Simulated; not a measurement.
One change: `CO[SiH](O)S` becomes `N[SiH](O)S`.

PBE0-D4/def2-TZVP geometries, multiplicity 1. Each molecule was computed in one conformer, which needn't be the lowest.

| property | `CO[SiH](O)S` |
| --- | --- |
| LUMO energy (B3LYP/def2-TZVPP) / eV | 0.20 |
| size of the dipole moment (ωB97M-V/def2-TZVPP) / D | 2.13 |
| HOMO–LUMO gap (ωB97M-V/def2-TZVPP) / eV | 12.12 |
| size of the dipole moment (PBE/def2-TZVPP) / D | 2.05 |
| LUMO energy (ωB97M-V/def2-TZVPP) / eV | 2.26 |
| HOMO energy (B3LYP/def2-TZVPP) / eV | -7.36 |

(1) Give the same properties after the change, and the shifts. (Best estimate.)

Answers

(1) The calculation gave: 
```csv
property,`N[SiH](O)S`,shift
LUMO energy (B3LYP/def2-TZVPP) / eV,0.15,-0.05
size of the dipole moment (ωB97M-V/def2-TZVPP) / D,1.07,-1.06
HOMO–LUMO gap (ωB97M-V/def2-TZVPP) / eV,11.73,-0.39
size of the dipole moment (PBE/def2-TZVPP) / D,1.07,-0.98
LUMO energy (ωB97M-V/def2-TZVPP) / eV,2.12,-0.14
HOMO energy (B3LYP/def2-TZVPP) / eV,-7.13,0.23
```

Dipoles are sizes alone; their direction can turn.

B3LYP here is the variant with VWN-RPA as its local correlation; programs differ in this.

Positive LUMOs are unbound, so they and the gaps depend on the basis.

Wall times of runs on species here (9 to 11 atoms): PBE0-D4/def2-TZVPP single point (2 runs), 3.6 to 4.2 s each on 2 to 4 threads; PBE0-D4/def2-TZVP vibrational analysis, 2.4 min on 2 threads. The processor was Arm Neoverse V1. The hosts were shared, so the times are rough. The program was a development build.
